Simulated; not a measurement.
`[OH][GeH2][NH][SiH](O)Cl` + `CS[SiH2]O` → `C[S][GeH2][OH]` + `O[SiH2]N[SiH](O)Cl`  (redistribution)

Computed with an electronic-structure code on PBE0-D4/def2-TZVP structures; ΔE is electronic, products minus reactants. CCSD(T)/CBS adds triple-zeta CCSD(T) − MP2 to the extrapolated MP2 energy (def2 sets, frozen cores). DFT in def2-TZVPP. For Ge outer-core shells are correlated without core-valence functions, which leaves a few kJ/mol of doubt a bond. Scalar relativity is left out up to krypton. Each species was taken in one conformer, which may not be the lowest.

```csv
level,ΔE (kJ/mol)
PBE-D4,-15.8
B2PLYP,-18.8
PBE,-16.6
r2SCAN,-18.7
HF/def2-TZVPP,-24.2
CCSD(T)/def2-TZVPP,-16.1
SCS-MP2/def2-QZVPP,-17.6
HF/CBS(def2),-24.9
```

**Question.** What does CCSD(T)/CBS give? (Best estimate.)

**Answer.** The calculation gave: -17.0 kJ/mol. The listed levels differ from it by 1.2, -1.8, 0.4, -1.7, -7.2, 0.9, -0.6, -7.9 kJ/mol.

Largest T1 diagnostic among the species: 0.011.

In def2-TZVPP, CCSD(T) changes the Hartree–Fock value by +8.1 kJ/mol (the triples alone add +1.3 kJ/mol) and MP2 changes it by +8.5 kJ/mol.

CCSD(T)/CBS has its own doubt, a few kJ/mol and more with outer-core shells, so smaller differences from it don't rank the levels.

Wall-clock times of runs on species here (10 to 12 atoms): PBE0-D4/def2-TZVPP single point (4 runs), 2 to 5.5 s each on 2 to 4 threads, plus one NVIDIA H100 GPU for 2 of the runs; PBE0-D4/def2-TZVP vibrational analysis, 3 min on 2 threads. They ran on various AMD EPYC and Arm Neoverse processors. The hosts and some GPUs were shared, so the times are rough. The program was a development build.
